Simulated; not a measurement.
Species: neutral berkelium. Configuration: [Rn] 5f9 7s2. All-electron calculation, scalar-relativistic Kohn-Sham, OLYP, spin-unpolarised, spherical densities, point nucleus. Program: a radial shooting solver on a logarithmic mesh with Libxc functionals.

Unscreened Slater integrals over Kohn-Sham orbitals (cm^-1). Empty in this configuration: 7p.

| integral | value |
|---|---|
| F0(7s,7s) | 48946 |
| F0(7s,5f) | 62857 |
| G3(7s,5f) | 3359.6 |
| F0(7s,6p) | 61384 |
| G1(7s,6p) | 5492.7 |
| F0(7s,6s) | 62606 |
| G0(7s,6s) | 1969.5 |
| F0(7s,7p) | 33358 |
| G1(7s,7p) | 14573 |
| F0(5f,5f) | 163800 |
| F2(5f,5f) | 79576 |
| F4(5f,5f) | 51450 |
| F6(5f,5f) | 37603 |
| F0(5f,6p) | 131910 |
| F2(5f,6p) | 58084 |
| G2(5f,6p) | 39400 |
| G4(5f,6p) | 28670 |
| F0(5f,6s) | 153830 |
| G3(5f,6s) | 48518 |
| F0(5f,7p) | 36365 |
| F2(5f,7p) | 3532.6 |
| G2(5f,7p) | 794.06 |
| G4(5f,7p) | 683.81 |
| F0(6p,6p) | 117810 |
| F2(6p,6p) | 64127 |
| F0(6p,6s) | 129990 |
| G1(6p,6s) | 79173 |
| F0(6p,7p) | 36012 |
| F2(6p,7p) | 5080.4 |
| G0(6p,7p) | 706.31 |
| G2(6p,7p) | 938.72 |
| F0(6s,6s) | 148800 |
| F0(6s,7p) | 36305 |
| G1(6s,7p) | 1238.0 |
| F0(7p,7p) | 27327 |
| F2(7p,7p) | 14039 |

Derived for the open shells (J is the average intra-shell exchange parameter used in DFT+U). 5f: F4/F2 = 0.647, F6/F2 = 0.473, J = (286 F2 + 195 F4 + 250 F6)/6435 = 6557 cm^-1.

Timing: the run behind this took 0.27 s (wall time) on one thread (processor not recorded).
